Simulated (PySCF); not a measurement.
Heteroatom series: benzo-fused heterole. All species are isolated molecules in the gas phase. Strings in code marks are SMILES.

The HOMO–LUMO gap from two functionals at the same geometries (PBE0-D3(BJ)/def2-SVP), both in PySCF: PBE-D3(BJ)/def2-TZVP and PBE0-D3(BJ)/def2-TZVP. 

| species | PBE0-D3(BJ)/def2-TZVP (eV) |
|---|---|
| E = O (`c1c2occc2ccc1`) | 5.78 |
| E = [NH] (`c1ccc2[nH]ccc2c1`) | 5.58 |
| E = [SiH2] (`C1=Cc2ccccc2[SiH2]1`) | 5.16 |
| E = [GeH2] (`[CH]1=Cc2cccc[c]2[GeH2]1`) | 5.25 |
| E = [SnH2] (`[CH]1=Cc2cccc[c]2[SnH2]1`) | 5.25 |
| E = S(=O)(=O) (`O=S1(=O)C=Cc2ccccc21`) | 5.12 |

Problem. What does PBE-D3(BJ)/def2-TZVP give for each?

Solution. 
- E = O (`c1c2occc2ccc1`): 4.00
- E = [NH] (`c1ccc2[nH]ccc2c1`): 3.82
- E = [SiH2] (`C1=Cc2ccccc2[SiH2]1`): 3.42
- E = [GeH2] (`[CH]1=Cc2cccc[c]2[GeH2]1`): 3.51
- E = [SnH2] (`[CH]1=Cc2cccc[c]2[SnH2]1`): 3.52
- E = S(=O)(=O) (`O=S1(=O)C=Cc2ccccc21`): 3.30
Over these rows, drawn at random from the members with no instability flagged (it was tested for open shells, ions and some series alone), PBE minus PBE0-D3(BJ): mean -1.76 eV, from -1.81 eV to -1.73 eV.
